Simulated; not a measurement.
`B/C(=C\C)N=C`. Total charge 0; spin multiplicity 1. The structure was optimised at the PBE0-D4/def2-TZVP level. It is one conformer, not always the lowest.

```xyz
14

B    -0.571   -1.327   -0.421
C     0.088   -0.151    0.314
C    -0.192    1.142    0.025
C    -0.976    1.685   -1.106
N     0.922   -0.324    1.449
C     1.681   -1.331    1.507
H    -1.239   -1.152   -1.394
H    -0.467   -2.442    0.000
H     0.226    1.881    0.709
H    -1.815    2.280   -0.728
H    -1.361    0.915   -1.770
H    -0.357    2.377   -1.687
H     1.746   -2.092    0.720
H     2.315   -1.461    2.382
```

Question: What is the dipole moment at B3LYP/def2-TZVPP? (Estimate.)

Answer: Computed: 1.20 D, with components (0.19, 0.65, -0.99) D in this frame, pointing from negative to positive charge.

Question: And with PBE, r2SCAN, ωB97M-V? (An estimate is asked.)

Answer: Computed: PBE 1.27 D, r2SCAN 1.26 D, ωB97M-V 1.17 D.

Question: Give the Mulliken charges with B3LYP, ωB97M-V, r2SCAN in def2-TZVPP. (Estimate.)

Answer: The calculation gave: 
| atom | B3LYP | ωB97M-V | r2SCAN |
| --- | --- | --- | --- |
| B1 | -0.15 | -0.24 | -0.08 |
| C2 | 0.05 | 0.06 | 0.01 |
| C3 | -0.04 | -0.05 | 0.03 |
| C4 | -0.20 | -0.26 | -0.11 |
| N5 | -0.18 | -0.20 | -0.24 |
| C6 | -0.08 | -0.08 | 0.02 |
| H7 | 0.02 | 0.07 | -0.01 |
| H8 | 0.03 | 0.07 | 0.00 |
| H9 | 0.11 | 0.12 | 0.07 |
| H10 | 0.09 | 0.11 | 0.06 |
| H11 | 0.09 | 0.10 | 0.06 |
| H12 | 0.09 | 0.11 | 0.06 |
| H13 | 0.06 | 0.08 | 0.04 |
| H14 | 0.11 | 0.11 | 0.08 |

B3LYP here is the variant with VWN-RPA as its local correlation; programs differ in this.

Wall-clock times of runs on this molecule (14 atoms): PBE0-D4/def2-TZVPP single point, 2 s; B97M-V/def2-TZVPP single point, 4.9 s; wB97M-V/def2-TZVPP single point, 7.5 s; PBE0-D4/def2-TZVP relaxation, 24 s; PBE0-D4/def2-TZVP vibrational analysis, 3.6 min. They ran on 4 threads of Intel Xeon Platinum 8559C (where recorded). Some hosts were shared, so the times are rough. The program was a development build.
